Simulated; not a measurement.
The francium ion Fr38+, configuration [Kr] 4d10 4f3 (the NIST ground configuration). All-electron calculation, non-relativistic Kohn-Sham, PBE, spin-polarised, spherical densities, point nucleus; open shells are filled with parallel spins first (spin-orbit coupling, left out, can overturn this in heavy ions); relativity is left out, which matters for an element this heavy. Program: a radial shooting solver on a logarithmic mesh with Libxc functionals. Some entries of the table are withheld. Estimate them.

orbital  occ.  eigenvalue (hartree)  <r^2> (bohr^2)  <r> (bohr)
1s down     1             -3340.806       0.0004039     0.01739
1s up       1             -3340.806       0.0004039     0.01739
2s up       1             -617.5944        0.006233     0.07295
2s down     1             -617.5817        0.006232     0.07295
2p up       3             -598.0875        0.004584     0.06156
2p down     3             -598.0802        0.004584     0.06156
3s up       1             -192.8415         0.03741      0.1813
3s down     1             -192.6145         0.03737      0.1812
3p up       3             -183.5727         0.03420      0.1722
3p down     3             -183.3686         0.03416      0.1721
3d up       5             -166.3292         0.02602      0.1496
3d down     5             -166.1859         0.02597      0.1495
4s up       1             -81.89685          0.1531      0.3694
4s down     1             -81.69287          0.1534      0.3698
4p up       3             -77.68636          0.1517      0.3666
4p down     3             -77.47926          0.1521      0.3670
4d up       5                   (1)          0.1454      0.3568
4d down     5                   (2)          0.1459      0.3574
4f up       3             -60.08952          0.1237      0.3297
4f down     0             -59.81985          0.1243      0.3304
5s up       0             -44.91789          0.4713      0.6506
5s down     0             -44.83271          0.4724      0.6514
5p up       0             -42.94010          0.4819      0.6567
5p down     0             -42.85504          0.4831      0.6576

Answer. 
(1) 4d up eigenvalue (hartree): -70.01690
(2) 4d down eigenvalue (hartree): -69.79598

Timing: the run behind this needed 0.18 s of wall time on one thread (processor not recorded).
